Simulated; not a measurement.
`[OH][GeH2][GeH2][OH]` + `C#C[SiH2]O` → `O[SiH2]C#[C][GeH2][OH]` + `[OH][GeH3]`  (formal exchange of groups at a Ge–Ge bond)

Isolated molecules relaxed with PBE0-D4/def2-TZVP; ΔE leaves out vibrations. CBS: MP2 limit from def2 TZ/QZ plus the TZ coupled-cluster correction, frozen cores. DFT in def2-TZVPP. For Ge outer-core shells are correlated without core-valence functions, which leaves a few kJ/mol of doubt a bond. Scalar relativity is left out up to krypton. Each species was taken in one conformer, which may not be the lowest.

Problem. Is it downhill or uphill in electronic energy at CCSD(T)/CBS, and by how much? (Estimate.)

Solution. Computed: Nearly level: ΔE = -0.02 eV.

Problem. What do these levels give: PBE-D4, B2PLYP, PBE, PBE0, CCSD/def2-TZVPP, CCSD(T)/def2-TZVPP? (Best estimate.)

Solution. Computed: PBE-D4 0.11, B2PLYP -0.03, PBE 0.10, PBE0 0.05, CCSD/def2-TZVPP -0.08, CCSD(T)/def2-TZVPP -0.08 eV.

Largest T1 diagnostic among the species: 0.012.

From PBE to PBE0 (25 % exact exchange), in def2-TZVPP and without D4, ΔE moves by −0.06 eV. In def2-TZVPP, CCSD(T) changes the Hartree–Fock value by +0.07 eV (the triples alone add −0.00 eV) and MP2 changes it by +0.03 eV.

Wall-clock times of runs on species here: PBE0-D4/def2-TZVP vibrational analysis (3 runs), 11 s to 2.1 min each. They ran on 2 to 4 threads of various AMD EPYC, Arm Neoverse and Intel Xeon processors. Shared hosts; development build.
